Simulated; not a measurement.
**Question.** Name a neutral molecule of C, Cl, F, N, O, Sn and H with HOMO–LUMO gap (PBE/def2-TZVPP) between 2.80 and 3.10 eV and size of the dipole moment (PBE/def2-TZVPP) between 3.35 and 3.65 D (PBE0-D4/def2-TZVP geometry).

**Answer.** `C[O][Sn]([F])([Cl])[N](C)C` (2.89 eV, 3.39 D). Other molecules can fit too; these were computed, each in one conformer that needn't be the lowest.

Wall-clock time of a run on this molecule: PBE0-D4/def2-TZVP relaxation, 22 s. It ran on one NVIDIA H100 GPU, with 3 threads (processor not recorded). Shared GPU; development build.
